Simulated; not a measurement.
Results of the Gaussian-basis code of the program.

Basis-set series for C₄H₁₄AsNSi, SMILES `CC[As]([SiH3])N(C)C`. Total charge 0; spin multiplicity 1. Geometry: relaxed with PBE0-D4/def2-TZVP. It is one conformer, not always the lowest.

```xyz
21

C    -2.604   -0.794    1.264
C    -1.609    0.261    0.814
As   -0.617   -0.332   -0.787
Si    0.709   -1.991    0.308
N     0.581    1.089   -0.926
C     1.202    1.187   -2.228
C     1.526    1.322    0.139
H    -3.286   -1.075    0.457
H    -3.211   -0.429    2.096
H    -2.104   -1.705    1.603
H    -0.916    0.511    1.619
H    -2.116    1.181    0.513
H     1.068   -1.625    1.709
H     1.963   -2.216   -0.462
H    -0.047   -3.272    0.345
H     1.613    2.194   -2.361
H     2.028    0.472   -2.376
H     0.462    1.018   -3.013
H     2.357    0.596    0.149
H     1.034    1.289    1.112
H     1.966    2.319    0.026
```

```tsv
functional	basis	functions	energy (Eh)	HOMO (eV)	LUMO (eV)
PBE0-D4	def2-SVP	190	-2739.79597	-6.09	0.29
PBE0-D4	def2-QZVPP	864	-2740.48046	-6.20	-0.05
ωB97M-V	def2-SVP	190	-2740.14662	-8.24	2.19
ωB97M-V	def2-QZVPP	864	-2740.84399	-8.36	1.48
```

Q: Give the rows for def2-TZVPP. (Best estimate.)

A: The calculation gave: 
| functional | basis | functions | energy (Eh) | HOMO (eV) | LUMO (eV) |
| --- | --- | --- | --- | --- | --- |
| PBE0-D4 | def2-TZVPP | 441 | -2740.40999 | -6.18 | 0.05 |
| ωB97M-V | def2-TZVPP | 441 | -2740.77551 | -8.34 | 1.85 |

Positive LUMOs are unbound and depend on the basis. Scalar relativity is left out up to krypton.

Wall-clock times of runs on this molecule (21 atoms): PBE0-D4/def2-QZVPP single point, 3.3 s; PBE0-D4/def2-TZVPP single point, 3.8 s; wB97M-V/def2-QZVPP single point, 6.5 s; PBE0-D4/def2-TZVP relaxation, 15 s. They ran on one NVIDIA H100 GPU, with 4 threads of AMD EPYC 7R13. The hosts and some GPUs were shared, and the program was a development build.
